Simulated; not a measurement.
C2H8AlN, relaxed with RKS PBE-D4/def2-SVP from a rough embedded geometry. The force threshold is 0.03 eV/Å; the program also tests the step.

The species carries charge 0 and has multiplicity 1. The bonds changed during the relaxation, so this is another structure than the one it started from.

Start:

```xyz
12

C     1.862   -0.880   -0.521
Al    0.108   -0.132   -0.839
C    -0.718    0.983    0.571
N    -1.992    0.500    1.129
H     1.846   -2.030   -0.577
H     2.624   -0.545   -1.329
H     2.291   -0.581    0.470
H    -0.669   -0.395   -2.159
H    -0.002    1.141    1.413
H    -0.908    2.046    0.157
H    -1.803   -0.493    1.423
H    -2.638    0.387    0.264
```

```csv
step,energy (eV),largest force (eV/Å),largest move (Å)
1,-10277.0859,1.561,0.000
2,-10277.3088,0.813,0.104
3,-10277.3510,0.240,0.077
4,-10277.3533,0.346,0.155
5,-10277.3713,0.146,0.047
6,-10277.3815,0.102,0.097
7,-10277.3991,0.304,0.195
8,-10277.4156,0.561,0.196
9,-10277.4431,0.449,0.115
10,-10277.4787,0.363,0.197
11,-10277.4918,0.466,0.170
12,-10277.5111,0.556,0.048
13,-10277.5729,2.462,0.192
14,-10277.7052,2.843,0.150
15,-10277.8930,0.909,0.200
16,-10277.9223,0.431,0.082
17,-10277.9264,0.195,0.200
18,-10277.9367,0.093,0.093
19,-10277.9378,0.015,0.030
```

End:

```xyz
12

C     1.657   -1.003   -0.465
Al    0.052    0.075   -0.868
C    -0.656    1.344    0.474
N    -1.328   -0.020    0.643
H     1.542   -2.050   -0.815
H     2.559   -0.595   -0.970
H     1.890   -1.035    0.621
H    -0.713    0.021   -2.278
H    -0.120    1.634    1.396
H    -1.405    2.116    0.216
H    -1.133   -0.473    1.544
H    -2.344   -0.014    0.501
```

Run time 29 s (2 threads of an Intel Xeon Platinum 8223CL on a shared host); peak host memory 0.15 GiB.
